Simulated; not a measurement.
Series: sandwiches with metal-metal bonds or inorganic rings. Isolated molecules, 0 K electronic values unless said otherwise. Each species was relaxed from one start; no search for lower structures was made at this level. Multiplicities of some members were assumed. In the def2 sets, heavy atoms carry core potentials. All members: neutral, multiplicity 1. Level: PBE0-D3(BJ)/def2-SVPD // PBE-D3(BJ)/def2-SVP, beside PBE-D3(BJ)/def2-SVPD // PBE-D3(BJ)/def2-SVP at the same geometries.  Orbital energies are measured against the vacuum level.

```tsv
species	LUMO, PBE (eV)	LUMO, PBE0-D3(BJ) (eV)
Fe(P5)2	-3.94	-3.02
Cd2Cp2	-2.15	withheld
Mg2Cp2	-1.29	-0.72
dilithium stannole Li2[C4H4Sn]	-1.20	-0.67
dilithium silole Li2[C4H4Si]	-1.17	-0.67
Zn2Cp2	-0.76	-0.10
```

Question: Fit y = a + b·x, y being the LUMO at the first level, to the 5 complete rows by least squares, with x = the PBE value in eV. Give a, b and the rms residual, and predict the withheld value.

Answer: Means of the 5 rows: x̄ = -1.672, ȳ = -1.036 eV. Σ(x − x̄)² = 6.5963 and Σ(x − x̄)(y − ȳ) = 5.8305, so b = 0.884 and a = ȳ − b·x̄ = 0.442 eV. The rms residual is 0.073 eV. At x = -2.15 the line gives -1.46 eV. The run for Cd2Cp2 gave -1.31 eV, so the line is off by 0.15 eV, more than twice the rms residual.

Codes: unnamed code.
